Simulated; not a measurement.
A set of 12 reactions (substitution), with CCSD(T)/CBS values in kJ/mol:

| reaction | ΔE |
| --- | --- |
| `CBN[SiH2]C` + `[OH][W]([OH])([OH])([OH])=[S]` → `C[O][W]([OH])([OH])([OH])=[S]` + `BN[SiH2]C` | 78.7 |
| `CB(F)C=O` + `N#CO` → `N#COC=O` + `CBF` | -13.4 |
| `COC(C)F` + HBr → `CC(F)Br` + CH₃OH | 24.7 |
| `BCOC` + H–F → `COCF` + BH₃ | 55.6 |
| `BCOC#N` + CH₃OH → `BCOC` + `N#CO` | 2.1 |
| `COC(=N)O` + `[OH][InH2]` → `N=C(O)[O][InH2]` + CH₃OH | -3.2 |
| `[SiH3][CH2][AlH][SiH3]` + H–F → `F[CH2][AlH][SiH3]` + SiH₄ | 129.8 |
| `N[C](O)(F)[GeH3]` + H–F → `NC(O)(F)F` + GeH₄ | -16.4 |
| `C=NC(F)OC` + H₂Se → `COC(F)[SeH]` + `C=N` | 24.7 |
| `OCO[SiH3]` + `BO` → `BOCO` + `O[SiH3]` | -6.8 |
| `O[SiH2]/C=[CH]\[GeH2][OH]` + H₂Se → `O[SiH2]/C=C/[SeH]` + `[OH][GeH3]` | 28.9 |
| `[AlH2][O]C[SiH2][SiH3]` + H₂S → `[AlH2][O]CS` + `[SiH3][SiH3]` | 1.7 |

Program: an electronic-structure code. Geometries: PBE0-D4/def2-TZVP. ΔE: electronic, gas phase. CCSD(T)/CBS is the MP2 limit (def2-TZVPP, def2-QZVPP) plus CCSD(T) − MP2 in def2-TZVPP, frozen cores. This one scheme is used for every species. Double bonds are as drawn, so ΔE can hold a change between cis and trans. DFT in def2-TZVPP. B3LYP here is the variant with VWN-RPA as its local correlation; programs differ in this. Elements past krypton have def2 core potentials. For Br, Ge, In, Se, W outer-core shells are correlated without core-valence functions, which leaves a few kJ/mol of doubt a bond. Scalar relativity is left out up to krypton. Each species was taken in one conformer, which may not be the lowest. Close contacts that the SMILES don't draw, and that count in the energies: S···Al 2.54 Å in `[AlH2][O]CS`.

Task: Give the mean, mean absolute and largest difference (level minus CCSD(T)/CBS, kJ/mol) for: r2SCAN-D4, B3LYP-D4, ωB97X-V, ωB97M-V, B2PLYP, PBE0, B3LYP, MP2/def2-TZVPP, SCS-MP2/def2-TZVPP, HF/def2-QZVPP, MP2/def2-QZVPP, HF/CBS(def2), MP2/CBS(def2), CCSD/CBS(def2). (An estimate is asked.)

Result: The calculation gave: 
| level | mean | mean absolute | largest |
| --- | --- | --- | --- |
| r2SCAN-D4 | -5.0 | 7.4 | -22.6 |
| B3LYP-D4 | -4.4 | 5.6 | -21.0 |
| ωB97X-V | -4.5 | 7.0 | -20.9 |
| ωB97M-V | -2.5 | 4.8 | -17.8 |
| B2PLYP | -4.9 | 6.2 | -17.2 |
| PBE0 | -4.8 | 6.1 | -20.6 |
| B3LYP | -7.1 | 8.3 | -30.5 |
| MP2/def2-TZVPP | -0.5 | 2.8 | 9.6 |
| SCS-MP2/def2-TZVPP | -3.2 | 3.8 | -9.0 |
| HF/def2-QZVPP | -8.3 | 15.2 | -47.4 |
| MP2/def2-QZVPP | 0.7 | 3.7 | 12.5 |
| HF/CBS(def2) | -8.3 | 15.3 | -47.4 |
| MP2/CBS(def2) | 1.5 | 4.6 | 14.4 |
| CCSD/CBS(def2) | 0.2 | 1.8 | 3.9 |

The largest T1 diagnostic in the set is 0.022, for `[OH][W]([OH])([OH])([OH])=[S]` (customary mark 0.02).

CCSD(T)/CBS is a level of theory with its own doubt, and the functionals carry their triple-zeta basis error, so these figures describe this set and don't rank the functionals.

Wall-clock times of runs on species here (2 to 15 atoms): PBE0-D4/def2-TZVPP single point (41 runs), 0.15 to 8.5 s each on 2 to 4 threads, plus one NVIDIA H100 GPU for 3 of the runs; B97M-V/def2-TZVPP single point (34 runs), 0.45 to 14 s each on 2 to 4 threads, plus one NVIDIA H100 GPU for 2 of the runs; PBE0-D4/def2-TZVP relaxation (41 runs), 0.6 s to 2.1 min each on 2 to 4 threads, plus one NVIDIA H100 GPU for 4 of the runs; PBE0-D4/def2-TZVP vibrational analysis (34 runs), 1.2 s to 3.9 min each on 2 to 4 threads, plus one NVIDIA H100 GPU for 3 of the runs. They ran on various AMD EPYC, Arm Neoverse and Intel Xeon processors (where recorded). Some hosts and some GPUs were shared with other jobs. The program was a development build.
